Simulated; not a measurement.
Reactions of BrFH3NOSi, SMILES `N[Si](O)(F)Br`.

Calculated with an electronic-structure code (gas phase, PBE0-D4/def2-TZVP geometries, no zero-point term in ΔE). CCSD(T)/CBS is the MP2 limit (def2-TZVPP, def2-QZVPP) plus CCSD(T) − MP2 in def2-TZVPP, frozen cores. This one scheme is used for every species. For Br outer-core shells are correlated without core-valence functions, which leaves a few kJ/mol of doubt a bond. Scalar relativity is left out up to krypton. One conformer a species, not always the lowest.

Task: Order these by ΔE at CCSD(T)/CBS, lowest first. (Best estimate.)
A. `N[Si](O)(F)Br` → `N[Si]Br` + `OF`
B. `N[Si](O)(F)Br` + H₂ → `N[SiH](F)Br` + H₂O
C. `N[Si](O)(F)Br` + `[CH3][AlH][SiH2]C` → `N[SiH](F)Br` + `C[SiH2][Al]([CH3])[OH]`
D. `N[Si](O)(F)Br` + H₂ → `N[SiH](O)F` + HBr
E. `N[Si](O)(F)Br` + HBr → `O[Si](F)(Br)Br` + NH₃
F. `N[Si](O)(F)Br` → `FBr` + `N[Si]O`
G. `N[Si](O)(F)Br` + H₂ → `N[SiH](O)Br` + H–F
H. `N[Si](O)(F)Br` + `BS` → `BS[Si](N)(O)F` + HBr

Result: C (-35.1 kJ/mol), E (-18.6 kJ/mol), H (+43.4 kJ/mol), D (+78.0 kJ/mol), B (+90.9 kJ/mol), G (+129.8 kJ/mol), F (+641.6 kJ/mol), A (+810.6 kJ/mol).

Largest T1 diagnostic: 0.015, for `BS`.

Wall times of runs on species here (2 to 14 atoms): PBE0-D4/def2-TZVPP single point (18 runs), 0.05 to 4.5 s each; PBE0-D4/def2-TZVP vibrational analysis (18 runs), 0.15 s to 4.7 min each. They ran on 2 to 4 threads of various AMD EPYC, Arm Neoverse and Intel Xeon processors (where recorded). Some hosts were shared with other jobs. The program was a development build.
